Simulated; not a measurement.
Species: Ni III. Configuration: [Ar] 3d7 4s1 (not the ground configuration). Method: scalar-relativistic Kohn-Sham, BLYP, spin-unpolarised, spherical densities, point nucleus; computed with a radial shooting solver on a logarithmic mesh with Libxc functionals.

Local quantities along the radius. ELF = 1/(1 + alpha^2) is the electron localisation function; alpha = (tau - tau_W)/tau_unif compares the Pauli kinetic energy density with that of the uniform gas; r v_xc is r times the local exchange-correlation potential (hartree bohr); -r V(r) is the screened charge that the Kohn-Sham potential presents (atomic units); 4 pi r^2 rho is in e/bohr. tau is taken from the large components.

| r (bohr) | ELF | alpha | r v_xc | -r V(r) | 4 pi r^2 rho |
|---|---|---|---|---|---|
| 0.002672 | 1.000 | 0.01720 | -0.1057 | 27.76 | 1.303 |
| 0.003479 | 1.000 | 0.01789 | -0.1229 | 27.67 | 2.088 |
| 0.00453 | 1.000 | 0.01907 | -0.1448 | 27.56 | 3.301 |
| 0.005899 | 1.000 | 0.02094 | -0.1721 | 27.41 | 5.127 |
| 0.007681 | 0.999 | 0.02385 | -0.2056 | 27.23 | 7.780 |
| 0.01 | 0.999 | 0.02842 | -0.2457 | 26.98 | 11.46 |
| 0.01302 | 0.999 | 0.03585 | -0.2921 | 26.66 | 16.23 |
| 0.01696 | 0.998 | 0.04864 | -0.3439 | 26.26 | 21.86 |
| 0.02208 | 0.995 | 0.07237 | -0.3982 | 25.75 | 27.62 |
| 0.02875 | 0.986 | 0.1207 | -0.4503 | 25.11 | 32.19 |
| 0.03744 | 0.950 | 0.2297 | -0.4938 | 24.33 | 34.02 |
| 0.04875 | 0.806 | 0.4914 | -0.5228 | 23.39 | 32.40 |
| 0.06348 | 0.477 | 1.046 | -0.5382 | 22.27 | 28.77 |
| 0.08266 | 0.285 | 1.583 | -0.5558 | 20.96 | 26.84 |
| 0.1076 | 0.392 | 1.245 | -0.6327 | 19.48 | 29.88 |
| 0.1402 | 0.676 | 0.6931 | -0.7670 | 17.85 | 36.11 |
| 0.1825 | 0.813 | 0.4803 | -0.8566 | 16.04 | 38.23 |
| 0.2376 | 0.743 | 0.5883 | -0.8615 | 14.12 | 31.14 |
| 0.3094 | 0.338 | 1.401 | -0.7967 | 12.12 | 20.21 |
| 0.4029 | 0.205 | 1.968 | -0.7695 | 10.09 | 15.94 |
| 0.5247 | 0.565 | 0.8776 | -0.9729 | 8.209 | 18.97 |
| 0.6832 | 0.770 | 0.5469 | -1.084 | 6.401 | 19.79 |
| 0.8896 | 0.723 | 0.6195 | -1.049 | 4.910 | 14.23 |
| 1.158 | 0.473 | 1.054 | -0.9130 | 3.870 | 7.232 |
| 1.508 | 0.196 | 2.024 | -0.7647 | 3.224 | 3.031 |
| 1.964 | 0.135 | 2.535 | -0.6577 | 2.852 | 1.317 |
| 2.557 | 0.213 | 1.920 | -0.5607 | 2.624 | 0.5749 |
| 3.33 | 0.320 | 1.457 | -0.4715 | 2.485 | 0.1850 |
| 4.336 | 0.295 | 1.545 | -0.3680 | 2.370 | 0.03295 |
| 5.646 | 0.120 | 2.711 | -0.2152 | 2.215 | 0.002516 |

On this mesh the ELF has minima near r = 0.083, 0.35, 2.0 bohr, which separate the shells, and maxima near 0.18 (0.81), 0.78 (0.77), 3.8 (0.33).

Timing: the calculation behind this took 0.11 s of wall time on one thread (processor not recorded).
